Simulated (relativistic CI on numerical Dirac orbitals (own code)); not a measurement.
## Radial parameters of Cf26+

Calculated at this level of theory: Dirac-Coulomb-Breit CI, separate exchange-only KLI orbitals for each configuration, model QED, unscaled Slater integrals (own radial code, finite nucleus).

Slater integrals F^k, G^k are unscaled and averaged over j, outside the closed core [Kr] 4d10 4f14; ζ comes from projecting the Hamiltonian with its Breit term on Σ l·s of the shell.

- 5s2 5p6 5d4: F^2(5d,5d) = 153250, F^4(5d,5d) = 106070, ζ(5d) = 52736 cm⁻¹; <r>(5d) = 0.6815, <r^2>(5d) = 0.5218 (bohr units).
- 5s2 5p6 5d3 5f: F^2(5d,5d) = 153270, F^4(5d,5d) = 106080, ζ(5d) = 52932, F^2(5d,5f) = 143130, F^4(5d,5f) = 97816, G^1(5d,5f) = 177330, G^3(5d,5f) = 113860, G^5(5d,5f) = 83266, ζ(5f) = 8355.9 cm⁻¹; <r>(5d) = 0.6812, <r^2>(5d) = 0.5214, <r>(5f) = 0.7459, <r^2>(5f) = 0.6303 (bohr units).
- 5s2 5p5 5d5: ζ(5p) = 519680, F^2(5d,5d) = 153340, F^4(5d,5d) = 106130, F^2(5p,5d) = 158570, G^1(5p,5d) = 196340, G^3(5p,5d) = 125540, ζ(5d) = 52965 cm⁻¹; <r>(5p) = 0.62, <r^2>(5p) = 0.4305, <r>(5d) = 0.681, <r^2>(5d) = 0.521 (bohr units).

Problem. Give the Racah parameters of the d shell in 5s2 5p6 5d4.

Solution. B = F²/49 − 5F⁴/441 = 1925 cm⁻¹ and C = 35F⁴/441 = 8419 cm⁻¹.

Averages of the first 10 configurations, taken without configuration mixing, which lowers the lowest level and can move excited configurations by several eV; other configurations of the list can lie among them:

```csv
Configuration,Parity,States,Average energy above the lowest level (eV)
5s2 5p6 5d4,even,210,41.5
5s2 5p6 5d3 5f,odd,1680,199.3
5s2 5p5 5d5,odd,1512,207.9
5s2 5p6 5d3 6s,even,240,205.6
5s2 5p6 5d3 5g,even,2160,339.6
5s 5p6 5d5,even,504,357.4
5s2 5p6 5d3 6p,odd,720,267.1
5s2 5p6 5d2 5f 6s,odd,1260,364.8
5s 5p6 5d4 5f,odd,5880,514.4
5s2 5p6 5d2 6s 6p,odd,540,432.8
```

Run time: the calculation behind this took 2 s of wall time on one thread of Intel Xeon 6975P-C (Granite Rapids). The host was shared with other jobs.
